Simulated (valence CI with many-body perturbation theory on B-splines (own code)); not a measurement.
**Fl92+: calculated level list**

Calculated by valence CI with perturbative core correlation (CI+MBPT): four valence electrons over a frozen Dirac-Fock core [Ar], radial functions for each j: 7 s, 7 p, 8 d, 6 f, 4 g, 1 h, with the one-electron correlation potential Σ1 (screened to all orders), the two-electron term Σ2, the three-electron term Σ3, Breit, model QED; selected single and double excitations, second order for the rest, scaled by the run's own slope (own B-spline code, finite nucleus).

The last digits are not significant, and no measured levels were compared; by estimate large intervals hold to a few tenths of a per cent, small ones and those within an open d or f shell to about a per cent. Excitations out of the core, of the other parity, are not computed and may begin above about 437 eV (a cautious bound); beyond it only levels of the ground parity were kept, without lifetimes. Only levels of the ground parity were solved; by the run's estimate the other parity begins above the list, which can be wrong where configurations are misplaced. The start configuration was taken from a lighter ion of the sequence.

Levels 1 to 5 of 5, with energies above the lowest level, (3d3/2^4) J=0. "Leading %" is the weight of the configuration and term that name the level; weights of strongly mixed levels are sums over their largest components and can fall short. In the jj column 3d3/2^4 stands for four electrons in 3d with j = 3/2.

```
No.  Configuration  Term  J  E (eV)  Leading %  Second component             Leading jj
  1            3d⁴    ³P  0    0.00         62       20 % 3d⁴ ⁵D        3d3/2^4 (100 %)
  2            3d⁴    ⁵D  1  531.74         50       50 % 3d⁴ ³P  3d3/2^3 3d5/2 (100 %)
  3            3d⁴    ¹G  4  547.04         28       26 % 3d⁴ ³F  3d3/2^3 3d5/2 (100 %)
  4            3d⁴    ¹D  2  558.77         23       21 % 3d⁴ ³D  3d3/2^3 3d5/2 (100 %)
  5            3d⁴    ³F  3  563.35         33       20 % 3d⁴ ³G  3d3/2^3 3d5/2 (100 %)
```

The ionisation energy to 3d³ ²D3/2 of the next ion comes out as 14743 eV. All 5 levels together are meant to be complete up to 437.48 eV.

Timing: the run behind this took 15 s on one thread of Intel Xeon at 2.3 GHz. The host was shared, so the time is rough.
